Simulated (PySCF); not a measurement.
Species: C7H9PS.
SMILES with atom numbers: `[CH:1]#[C:2][CH2:3][P:4]1(=[S:5])[CH2:6][CH:7]=[CH:8][CH2:9]1` (hydrogens: H10 on C1; H11, H12 on C3; H13, H14 on C6; H15 on C7; H16 on C8; H17, H18 on C9)

The same species was optimised twice, with GFN2-xTB and with PBE0-D3(BJ)/def2-SVP (PySCF), and the same property calculations (PySCF, gas phase) were run on both structures.

| coordinate | GFN2-xTB | PBE0-D3(BJ)/def2-SVP | change |
| --- | --- | --- | --- |
| C7=C8 (Å) | 1.322 | 1.339 | +0.017 |
| C1≡C2 (Å) | 1.198 | 1.212 | +0.014 |
| C2–C3 (Å) | 1.439 | 1.447 | +0.008 |
| C3–P4 (Å) | 1.859 | 1.853 | -0.006 |
| P4=S5 (Å) | 1.937 | 1.943 | +0.006 |
| P4–C9 (Å) | 1.855 | 1.850 | -0.005 |
| P4–C6 (Å) | 1.855 | 1.850 | -0.005 |
| C6–C7 (Å) | 1.497 | 1.499 | +0.002 |
| C8–C9 (Å) | 1.497 | 1.499 | +0.002 |
| C2–C3–P4 (°) | 111.4 | 113.2 | +1.8 |
| C3–P4–S5 (°) | 114.2 | 112.6 | -1.6 |
| S5–P4–C6 (°) | 117.2 | 118.2 | +1.0 |
| S5–P4–C9 (°) | 117.2 | 118.0 | +0.8 |
| C1–C2–C3 (°) | 177.4 | 176.9 | -0.5 |
| C6–P4–C9 (°) | 94.8 | 95.3 | +0.5 |
| C7–C8–C9 (°) | 118.1 | 117.7 | -0.4 |
| C6–C7–C8 (°) | 118.1 | 117.8 | -0.3 |
| C2–C3–P4–S5 (°) | 179 | 180 | +1 |

Rotational constants: A = 1620, B = 1077, C = 803.4 MHz (GFN2-xTB) against A = 1612, B = 1064, C = 795.5 MHz (PBE0-D3(BJ)/def2-SVP). Point groups within 0.08 Å: Cs and Cs.

On the GFN2-xTB structure: HOMO (eV) -6.51 [PBE0/pcSseg-1]; LUMO (eV) 0.11 [PBE0/pcSseg-1]; dipole (D) 4.36 [PBE0/pcSseg-1]; GIAO shielding of C1 (ppm) 107.2 [PBE0/pcSseg-1]; GIAO shielding of C2 (ppm) 105.4 [PBE0/pcSseg-1]; GIAO shielding of C3 (ppm) 155.1 [PBE0/pcSseg-1]; GIAO shielding of P4 (ppm) 274.1 [PBE0/pcSseg-1]; GIAO shielding of S5 (ppm) 691.5 [PBE0/pcSseg-1]; GIAO shielding of C6/C9 (mean) (ppm) 141.3 [PBE0/pcSseg-1]; GIAO shielding of C7/C8 (mean) (ppm) 51.0 [PBE0/pcSseg-1].

Q: What do these properties become on the PBE0-D3(BJ)/def2-SVP structure?

A: 
```tsv
property	level	on GFN2-xTB	on PBE0-D3(BJ)/def2-SVP	change
HOMO (eV)	PBE0/pcSseg-1	-6.51	-6.54	-0.03
LUMO (eV)	PBE0/pcSseg-1	0.11	-0.03	-0.14
dipole (D)	PBE0/pcSseg-1	4.36	4.35	-0.01
energy, GFN2-xTB geometry as zero (kcal/mol)	PBE0/pcSseg-1	0.0	-0.5	-0.5
GIAO shielding of C1 (ppm)	PBE0/pcSseg-1	107.2	105.9	-1.3
GIAO shielding of C2 (ppm)	PBE0/pcSseg-1	105.4	104.9	-0.5
GIAO shielding of C3 (ppm)	PBE0/pcSseg-1	155.1	153.0	-2.1
GIAO shielding of P4 (ppm)	PBE0/pcSseg-1	274.1	273.3	-0.8
GIAO shielding of S5 (ppm)	PBE0/pcSseg-1	691.5	687.6	-3.9
GIAO shielding of C6/C9 (mean) (ppm)	PBE0/pcSseg-1	141.3	141.5	+0.2
GIAO shielding of C7/C8 (mean) (ppm)	PBE0/pcSseg-1	51.0	47.0	-4.0
```

The heavy atoms differ by 0.030 Å rms after alignment. Among bonds between heavy atoms C7=C8 changes most (+0.017 Å). Changes are differences of the printed values. Neither structure is proved a minimum here.

Wall times with 18 atoms in the input: PBE0/pcSseg-1 NMR shielding (2 runs), 49 to 78 s each; PBE0-D3(BJ)/def2-SVP geometry optimisation, 1.7 min. They ran on one thread of Arm Neoverse N1 or Arm Neoverse V1. This isn't a like-for-like benchmark. The hosts were shared, so the times are rough.
